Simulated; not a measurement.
All-electron atom: the lead ion Pb35+ in [Kr] 4d10 4f1.

All-electron calculation, Dirac Kohn-Sham, LDA (Slater exchange, Perdew-Zunger correlation), spin-unpolarised, spherical densities, finite nucleus; open shells fill j = l - 1/2 first; Fermi nuclear charge, rms radius 5.5012 fm. Program: a radial shooting solver on a logarithmic mesh with Libxc functionals.

Energy parts (eV):
part                       energy
total                  -550803.58
kinetic                 643266.45
electron-nucleus      -1327027.55
Hartree                 141721.78
exchange-correlation     -8764.26

Orbitals (lengths in bohr, moments of r in powers of bohr):
| orbital | occ. | eigenvalue (eV) | <1/r> | small-component weight |
|---|---|---|---|---|
| 1s1/2 | 2 | -89223.80 | 101.2 | 9.77e-02 |
| 2s1/2 | 2 | -17083.06 | 25.02 | 2.25e-02 |
| 2p1/2 | 2 | -16470.14 | 24.99 | 2.26e-02 |
| 2p3/2 | 4 | -14284.45 | 19.96 | 1.99e-02 |
| 3s1/2 | 2 | -5145.184 | 9.220 | 7.65e-03 |
| 3p1/2 | 2 | -4868.865 | 9.134 | 7.59e-03 |
| 3p3/2 | 4 | -4376.106 | 7.825 | 6.82e-03 |
| 3d3/2 | 4 | -3920.224 | 7.711 | 6.68e-03 |
| 3d5/2 | 6 | -3815.365 | 7.421 | 6.48e-03 |
| 4s1/2 | 2 | -2103.470 | 4.195 | 3.02e-03 |
| 4p1/2 | 2 | -1982.840 | 4.111 | 2.95e-03 |
| 4p3/2 | 4 | -1839.347 | 3.667 | 2.69e-03 |
| 4d3/2 | 4 | -1643.712 | 3.532 | 2.53e-03 |
| 4d5/2 | 6 | -1614.366 | 3.434 | 2.47e-03 |
| 4f5/2 | 1 | -1375.004 | 3.230 | 2.20e-03 |
| 4f7/2 | 0 | -1366.851 | 3.196 | 2.17e-03 |
| 5s1/2 | 0 | -1121.470 | 2.267 | 1.44e-03 |
| 5p1/2 | 0 | -1066.383 | 2.215 | 1.40e-03 |
| 5p3/2 | 0 | -1011.227 | 2.042 | 1.31e-03 |
| 5d3/2 | 0 | -922.5225 | 1.957 | 1.23e-03 |
| 5d5/2 | 0 | -910.9898 | 1.920 | 1.21e-03 |
| 5f5/2 | 0 | -807.6840 | 1.798 | 1.07e-03 |
| 5f7/2 | 0 | -804.4008 | 1.785 | 1.07e-03 |

The highest occupied level is 4f5/2 at -1375.0 eV. The electron density at the nucleus is 2.724e+06 e/bohr^3. Summed over all electrons, <r^2> = 3.707 bohr^2, which gives a Langevin (diamagnetic) susceptibility term of -2.94 x 10^-6 cm^3/mol. The density falls to 0.001 e/bohr^3 at r = 1.08 bohr.

Cost: the run behind this took 0.17 s of wall time on one thread (processor not recorded).
